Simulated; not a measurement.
Gas-phase electronic energies from the program, PBE0-D4/def2-TZVP geometries. CBS: MP2 limit from def2 TZ/QZ plus the TZ coupled-cluster correction, frozen cores. DFT in def2-TZVPP. Elements past krypton have def2 core potentials. For Ge, Sn outer-core shells are correlated without core-valence functions, which leaves a few kJ/mol of doubt a bond. Scalar relativity is left out up to krypton.

Reaction (redistribution): `N#C[S][GeH3]` + `[SiH3][SnH2][Cl]` → `[Cl][SnH2][GeH3]` + `N#CS[SiH3]`

`N#C[S][GeH3]`:

Cartesian coordinates in Å:
```
N 1.467 -2.270 0.679
C 1.275 -1.139 0.816
S 1.018 0.507 1.035
Ge -0.696 0.682 -0.429
H -1.821 -0.234 0.056
H -0.174 0.288 -1.811
H -1.069 2.165 -0.345
```

`[SiH3][SnH2][Cl]`:

Z-matrix (Å, degrees):
```
Si
Sn 1 2.561
H 1 1.484 2 108.9
H 1 1.487 2 109.6 3 119.9
H 1 1.484 2 108.9 3 -120.1
Cl 2 2.346 1 105.1 3 60.1
H 2 1.706 1 115.2 3 -54.9
H 2 1.706 1 115.2 3 175.1
```

`[Cl][SnH2][GeH3]`:

```xyz
8

Cl    1.727    0.521    2.182
Sn    0.362   -0.834    0.840
Ge   -0.529    0.731   -1.029
H     1.380   -2.090    0.298
H    -0.832   -1.444    1.895
H    -1.328    1.873   -0.389
H    -1.440   -0.058   -1.983
H     0.659    1.302   -1.814
```

`N#CS[SiH3]`:

```xyz
7

N     1.180   -1.647   -1.870
C     0.332   -1.447   -1.111
S    -0.916   -1.183   -0.014
Si   -0.233    0.773    0.636
H    -0.219    1.694   -0.521
H    -1.253    1.165    1.637
H     1.109    0.645    1.243
```

```tsv
level	ΔE (kJ/mol)	difference from CCSD(T)/CBS
LDA (SPW92)	-23.2	3.6
PBE-D4	-21.2	5.6
r2SCAN-D4	-23.6	3.2
PBE0-D4	-22.2	4.6
r2SCANh-D4	-24.0	2.8
LC-ωPBE	-23.3	3.5
HF/def2-TZVPP	-23.2	3.6
SCS-MP2/def2-TZVPP	-24.6	2.2
HF/CBS(def2)	-23.7	3.1
CCSD/CBS(def2)	-27.3	-0.5
CCSD(T)/CBS	-26.8	0
```

Largest T1 diagnostic among the species: 0.014.

At CCSD(T), def2-SVP lies +4.7 kJ/mol from the extrapolated value and def2-TZVPP +3.8 kJ/mol. Leaving LDA and LC-ωPBE aside and taking each functional with its dispersion term where it has one, the values, not all of them listed here, spread over 7.5 kJ/mol, from ωB97M-V to B97M-V.

CCSD(T)/CBS has its own doubt, a few kJ/mol and more with outer-core shells, so smaller differences from it don't rank the levels.

Wall times of runs on species here (7 to 8 atoms): LC-wPBE/def2-TZVPP single point (2 runs), 1.8 to 2.5 s each on 2 threads; PBE0-D4/def2-TZVPP single point (4 runs), 2.1 to 5.5 s each on 2 to 4 threads; r2SCAN-D4/def2-TZVPP single point (4 runs), 2.8 to 7 s each on 2 to 4 threads; B97M-V/def2-TZVPP single point (4 runs), 4.2 to 11 s each on 2 to 4 threads; PBE0-D4/def2-TZVP relaxation (4 runs), 17 to 32 s each on 2 to 4 threads; PBE0-D4/def2-TZVP vibrational analysis (4 runs), 95 s to 2.5 min each on 2 to 4 threads. They ran on various AMD EPYC, Arm Neoverse and Intel Xeon processors (where recorded). Some hosts were shared, and the program was a development build.
